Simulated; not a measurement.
`[CH3][Ga]([F])[SiH3]`, relaxed with RKS PBE0-D4/def2-TZVP from a PBE-D4/def2-SVP geometry. The force threshold is 0.005 eV/Å; the program also tests the step.

Total charge 0; spin multiplicity 1.

Start:

```xyz
10

C    -1.141   -1.366    0.954
Ga    0.292   -0.063    0.585
F     1.413    0.133    1.966
Si    0.846    1.315   -1.324
H    -0.840   -2.041    1.778
H    -1.390   -1.960    0.053
H    -2.055   -0.817    1.263
H     1.883    2.354   -0.993
H     1.379    0.440   -2.432
H    -0.386    2.006   -1.849
```

| step | energy (eV) | largest force (eV/Å) | largest move (Å) |
| --- | --- | --- | --- |
| 1 | -64096.4821 | 0.518 | 0.000 |
| 2 | -64096.5081 | 0.178 | 0.035 |
| 3 | -64096.5101 | 0.052 | 0.030 |
| 4 | -64096.5109 | 0.014 | 0.019 |
| 5 | -64096.5109 | 0.005 | 0.001 |

End:

```xyz
10

C    -1.138   -1.357    0.950
Ga    0.285   -0.065    0.578
F     1.404    0.138    1.937
Si    0.845    1.308   -1.321
H    -0.836   -2.023    1.759
H    -1.386   -1.945    0.065
H    -2.041   -0.826    1.262
H     1.866    2.333   -0.981
H     1.375    0.445   -2.413
H    -0.373    1.991   -1.837
```

Run time 19 s (4 threads of a server CPU on a shared host); peak host memory 0.48 GiB.
